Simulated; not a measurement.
All-electron calculation, scalar-relativistic Kohn-Sham, r2SCAN, spin-polarised, spherical densities, finite nucleus; open shells are filled with parallel spins first (spin-orbit coupling, left out, can overturn this in heavy ions); meta-GGA in the generalised Kohn-Sham scheme; Fermi nuclear charge, rms radius of each element as measured or else 0.836 A^(1/3) + 0.57 fm. Program: a radial shooting solver on a logarithmic mesh with Libxc functionals. Each species is in its NIST ground configuration. Rank Db2+, Sg2+, Hs2+, Bh2+, Rf2+ by Delta-SCF ionisation energy (eV), largest first.

Answer. Hs2+ 30.295, Bh2+ 28.144, Sg2+ 26.698, Db2+ 25.151, Rf2+ 23.409.

Timing: 10 timed runs behind this took 0.39 to 0.45 s of wall time each (median 0.42 s), on one thread (processor not recorded).
